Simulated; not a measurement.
The gradient vanishes at this geometry of CHBO.

```xyz
4

B      0.4315     0.1038     0.0150
C      1.8909    -0.1307    -0.0327
O     -0.8579     0.3921     0.0708
H     -1.4645    -0.3652    -0.0531
```
Charge 0, spin multiplicity 1.

A frequency calculation with PBE/def2-TZVP, restricted follows. What does it show?

Minimum. Vibrational wavenumbers (cm⁻¹): 194, 317, 867, 960, 1650, 3607. Another start of this set ends 50.9 kcal/mol lower at this level (bonds 1 B–C, 1 B–O, 1 C–H; Cs).
